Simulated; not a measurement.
System: Be₂, net charge 0, singlet state. SMILES: [Be].[Be]
Structure (B3LYP-D3(BJ)/def2-TZVP minimum search):
```xyz
2

Be     0.0000     0.0000    -1.3100
Be     0.0000     0.0000     1.3100
```
Charge 0, spin multiplicity 1.

Property: atomisation energy, in kcal/mol. Terms: non-relativistic; no spin-orbit coupling; LANL2DZ all-electron up to Ne; 6-31G* and kin with 6d, 5d where marked; atomisation electronic, to ground-state atoms; 6-311+G** with 5d. Ab initio and DFT rows: single points at B3LYP-D3(BJ) geometries. The Hartree-Fock reference of [Be].[Be], Be atom is unstable towards a lower, spin-broken solution.

```tsv
level	program	atomisation energy (kcal/mol)
HF/6-311+G**	unnamed code	-5.5
PBE/LANL2DZ	unnamed code	8.6
PBE/6-311+G**	unnamed code	9.2
B3LYP/6-31G*	unnamed code	4.7
B3LYP/6-31+G*	unnamed code	4.0
B3LYP/6-311+G**	unnamed code	4.0
PBE/def2-TZVPD	unnamed code	9.1
```

No value to compare with is used here. The 6 habitual levels span -5.5 (HF/6-311+G**) to 9.2 kcal/mol (PBE/6-311+G**); PBE/def2-TZVPD gives 9.1.

The levels are drawn from those run, B3LYP/6-31G* more often than the rest, none by its result; left out are runs that failed, that the program found above a lower state of the same kind, or whose <S^2> lies over 0.5 above the pure value.
